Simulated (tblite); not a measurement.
Parent: `[CH3:1][O:2][SiH:3]1[CH2:4][CH2:5][CH2:6]1` with C1–O2–Si3–C4 180°, O2–Si3–C4–C5 131°, Si3–C4–C5–C6 -15°, C4–C5–C6–Si3 15°, O2–Si3–C6–C5 -119°, C4H10OSi.

The geometries are computed with GFN2-xTB (gas phase). One conformer each, not checked by frequencies here.

```tsv
coordinate of the parent	value
C1–O2	1.395 Å
O2–Si3	1.620 Å
Si3–C4	1.896 Å
C4–C5	1.540 Å
C5–C6	1.542 Å
Si3–C6	1.911 Å
C1–O2–Si3	128.9°
O2–Si3–C4	111.2°
O2–Si3–C6	121.3°
C4–Si3–C6	76.7°
Si3–C4–C5	90.2°
C4–C5–C6	100.1°
Si3–C6–C5	89.6°
```

Question: In one relative the bonds that all share with the parent change as follows (parent's numbers): C1–O2 0.000, O2–Si3 +0.006, Si3–C4 -0.002, C4–C5 +0.001, C5–C6 0.000, Si3–C6 -0.003 Å. Which is it?
A. `[CH3:1][S:2](=[O:3])(=[O:4])[CH2:5][O:6][SiH:7]1[CH2:8][CH2:9][CH2:10]1` with C1–S2–C5–O6 67°, S2–C5–O6–Si7 44°, C5–O6–Si7–C8 -105°, O6–Si7–C8–C9 -111°, Si7–C8–C9–C10 18°, C8–C9–C10–Si7 -19°, O6–Si7–C10–C9 138°
B. `[N:1]#[C:2][CH2:3][O:4][SiH:5]1[CH2:6][CH2:7][CH2:8]1` with C2–C3–O4–Si5 175°, C3–O4–Si5–C6 95°, O4–Si5–C6–C7 120°, Si5–C6–C7–C8 -15°, C6–C7–C8–Si5 15°, O4–Si5–C8–C7 -130°
C. `[O:1]=[S:2](=[O:3])([OH:4])[CH2:5][O:6][SiH:7]1[CH2:8][CH2:9][CH2:10]1` with O1–S2–O4–H 15°, O1–S2–C5–O6 -37°, S2–C5–O6–Si7 15°, C5–O6–Si7–C8 173°, O6–Si7–C8–C9 -138°, Si7–C8–C9–C10 17°, C8–C9–C10–Si7 -17°, O6–Si7–C10–C9 107°
D. `[SiH3:1][S:2][CH2:3][O:4][SiH:5]1[CH2:6][CH2:7][CH2:8]1` with Si1–S2–C3–O4 -54°, S2–C3–O4–Si5 -66°, C3–O4–Si5–C6 -94°, O4–Si5–C6–C7 -119°, Si5–C6–C7–C8 16°, C6–C7–C8–Si5 -16°, O4–Si5–C8–C7 130°
E. `[F:1][CH:2]([F:3])[O:4][CH2:5][O:6][SiH:7]1[CH2:8][CH2:9][CH2:10]1` with F1–C2–O4–C5 -156°, C2–O4–C5–O6 62°, O4–C5–O6–Si7 55°, C5–O6–Si7–C8 179°, O6–Si7–C8–C9 -130°, Si7–C8–C9–C10 16°, C8–C9–C10–Si7 -16°, O6–Si7–C10–C9 118°

Answer: B. The changes in all of them (Å):

```
                SMILES   C1–O2  O2–Si3  Si3–C4   C4–C5   C5–C6  Si3–C6
    FC(F)OCO[SiH]1CCC1  -0.027  +0.026  +0.001  +0.001   0.000  -0.005
       N#CCO[SiH]1CCC1   0.000  +0.006  -0.002  +0.001   0.000  -0.003
   [SiH3]SCO[SiH]1CCC1  -0.024  +0.012  -0.001  -0.001  -0.001  -0.006
O=S(=O)(O)CO[SiH]1CCC1  -0.046  +0.031  +0.009  -0.007  -0.003  -0.012
CS(=O)(=O)CO[SiH]1CCC1  -0.041  +0.037  +0.011  -0.007  -0.004  -0.004
```

Atoms are paired thus: FC(F)OCO[SiH]1CCC1: C1 = C5, O2 = O6, Si3 = Si7, C4 = C8, C5 = C9, C6 = C10; N#CCO[SiH]1CCC1: C1 = C3, O2 = O4, Si3 = Si5, C4 = C8, C5 = C7, C6 = C6; [SiH3]SCO[SiH]1CCC1: C1 = C3, O2 = O4, Si3 = Si5, C4 = C8, C5 = C7, C6 = C6; O=S(=O)(O)CO[SiH]1CCC1: C1 = C5, O2 = O6, Si3 = Si7, C4 = C8, C5 = C9, C6 = C10; CS(=O)(=O)CO[SiH]1CCC1: C1 = C5, O2 = O6, Si3 = Si7, C4 = C10, C5 = C9, C6 = C8.

Run times: 6 timed runs behind this (GFN2-xTB geometry optimisation; inputs of 16 to 22 atoms) took 0.47 to 5.4 s of wall time each (median 3.3 s), on one thread of Arm Neoverse N1 or Intel Xeon Platinum 8259CL. The hosts were shared with other jobs, which can slow a run.
